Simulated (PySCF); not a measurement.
Several species in one continuum solvent.

Level: wB97X-D/pcSseg-2 in PySCF, non-relativistic, each on one gas-phase PBE0-D3(BJ)/def2-TZVP geometry that isn't relaxed in the solvent. The solvent is an IEF-PCM continuum (Bondi radii, 1.10 Å for H, scaled by 1.2). Only the electrostatic response of the medium enters.

**Question.** Order them by E(solvent) − E(gas) in chloroform (ε = 4.711), most negative first (kcal/mol).
A. `c1cc(F)sc1`
B. 2-chloroacrylonitrile (`C=C(Cl)C#N`)
C. `[F:1][CH2:2][O:3][c:4]1[cH:5][cH:6][cH:7][cH:8][cH:9]1` with F1–C2–O3–C4 -79°, C2–O3–C4–C5 19° (PhOCH2F)
D. `Fc1ccsc1`
E. `[OH:1][CH2:2][c:3]1[cH:4][cH:5][c:6]([F:7])[cH:8][cH:9]1` with H–O1–C2–C3 56°, O1–C2–C3–C4 41°
F. `[CH3:1][O:2][c:3]1[cH:4][cH:5][c:6]([F:7])[cH:8][cH:9]1` with C1–O2–C3–C4 178°

**Answer.** E (-4.5), B (-3.7), C (-3.5), F (-3.3), D (-2.2), A (-1.8).

| SMILES | charge | ΔE (kcal/mol) | polarisation term (kcal/mol) | HOMO shift (eV) | dipole gas (D) | dipole solvent (D) | atoms |
| --- | --- | --- | --- | --- | --- | --- | --- |
| OCc1ccc(F)cc1 | 0 | -4.5 | -4.9 | +0.08 | 1.21 | 1.53 | 16 |
| C=C(Cl)C#N | 0 | -3.7 | -4.5 | +0.19 | 3.61 | 4.51 | 7 |
| FCOc1ccccc1 | 0 | -3.5 | -3.9 | 0.00 | 1.59 | 1.90 | 16 |
| COc1ccc(F)cc1 | 0 | -3.3 | -3.6 | 0.00 | 2.38 | 2.82 | 16 |
| Fc1ccsc1 | 0 | -2.2 | -2.4 | +0.05 | 1.22 | 1.44 | 9 |
| Fc1cccs1 | 0 | -1.8 | -1.9 | +0.05 | 1.56 | 1.88 | 9 |

Over the 6 neutral species the correlation coefficient of ΔE with the squared gas-phase dipole is -0.28. The polarisation term is half the interaction of the solute with the induced surface charges.

wB97X-D is run here without its empirical dispersion term; that term would change no orbital, density or response property at a fixed geometry.

Time and hardware: 12 timed runs behind this (wB97X-D/pcSseg-2 NMR shielding; inputs of 7 to 16 atoms) took 30 s to 4.1 min of wall time each (median 54 s), on 1 to 2 threads of various AMD EPYC, Arm Neoverse and Intel Xeon processors. The hosts were shared with other jobs, which can slow a run.
